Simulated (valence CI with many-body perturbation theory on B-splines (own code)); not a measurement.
Results of a calculation; reference values are marked as such.
## Rf40+: what each term of the Hamiltonian does

Level of theory: relativistic CI+MBPT: four valence electrons over a frozen Dirac-Fock core [Kr] 4d10 4f14, a basis of 11 s, 11 p, 9 d, 7 f, 5 g, 2 h, 1 i functions for each j, with the one-electron correlation potential Σ1 (screened to all orders), the two-electron term Σ2, the three-electron term Σ3, Breit, model QED; selected single and double excitations, second order for the rest (own B-spline code, finite nucleus).

The last digits are not significant, and no measured levels were compared; by estimate large intervals hold to a few tenths of a per cent, small ones and those within an open d or f shell to about a per cent. The list stops below the first excitations out of the core. The start configuration was taken from a lighter ion of the sequence.

Each rung adds one term. CI alone is the Dirac-Coulomb CI over the frozen core; QED comes last and gives the full result, which names the levels. Energies are above (5s^2 5p1/2^2) J=0 on the same rung, in eV.

Levels are named by their leading jj configuration (3d3/2^4 stands for four electrons in 3d with j = 3/2), which in mixed levels can hold well under half, so a name can repeat and another be missing.

| Level | CI alone |
| --- | --- |
| (5s^2 5p1/2 5p3/2) J=1 | 158.98 |
| (5s^2 5p1/2 5p3/2) J=2 | 162.26 |
| (5s 5p1/2^2 5p3/2) J=2 | 252.28 |
| (5s 5p1/2^2 5p3/2) J=1 | 263.87 |

What do these energies become with core correlation, Breit and QED?

(5s^2 5p1/2 5p3/2) J=1 158.84 (-0.140); (5s^2 5p1/2 5p3/2) J=2 162.01 (-0.257); (5s 5p1/2^2 5p3/2) J=2 252.09 (-0.185); (5s 5p1/2^2 5p3/2) J=1 262.69 (-1.185).

How does the ionisation energy move along the ladder, and which term matters most?

CI alone 1660.9, + Σ1 1664.3, + Σ2 1665.5, + Σ3 1665.4, + Breit 1662.3, + QED 1662.1 eV. The largest step is Σ1, 3.3 eV, with Breit about as large (-3.1).

Cost: the calculation behind this took 96 s of wall time on one thread of Arm Neoverse V1. The host was shared, so the time is rough.
